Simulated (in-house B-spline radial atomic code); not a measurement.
## Pu80+: [Ne] 3s2 3p2

Level of theory: Dirac-Hartree-Fock, average of configuration, Fermi nucleus of rms radius 5.8948 fm; calculated with a B-spline radial code for spherical atoms.

Z_r = [3n² - l(l+1)]/(2<r>); Z_e = n√(-2ε); the last column is Slater's effective charge. Values are occupation-weighted means over j. An effective charge above Z reflects the relativistic contraction of the inner shells.

| shell | electrons | ε (eV) | <r> (bohr) | Z_r | Z_e | Slater |
| --- | --- | --- | --- | --- | --- | --- |
| 1s | 2 | -130520 | 0.01322 | 113.49 | 97.94 | 93.70 |
| 2s | 2 | -30735 | 0.05404 | 111.03 | 95.06 | 89.85 |
| 2p | 6 | -27066 | 0.05041 | 99.20 | 89.20 | 89.85 |
| 3s | 2 | -12359 | 0.1332 | 101.38 | 90.42 | 84.15 |
| 3p | 2 | -11319 | 0.1339 | 93.34 | 86.53 | 84.15 |

The least bound orbital is 3p3/2 at -10920 eV, and it is also the most diffuse (<r> = 0.1389 bohr).

Spin-orbit splittings of the orbital energies (j = l + 1/2 above j = l - 1/2 when positive): 2p 4370 eV, 3p 1184 eV.

For the 1s electron the small component carries 13.4 % of the norm, the zero-frequency Breit interaction raises the level by 528.3 eV, self-energy by 382.6 eV, and vacuum polarisation lowers it by 98.4 eV.

The density falls to 0.001 bohr⁻³ at 0.4261 bohr; Σ<r²> = 0.10905 bohr² gives, by the non-relativistic formula and without the paramagnetism of open shells, a Langevin diamagnetic susceptibility of -0.08637×10⁻⁶ cm³/mol.

Timing: a run of the calculation behind this took 0.7 s of wall time on one thread (processor not recorded).
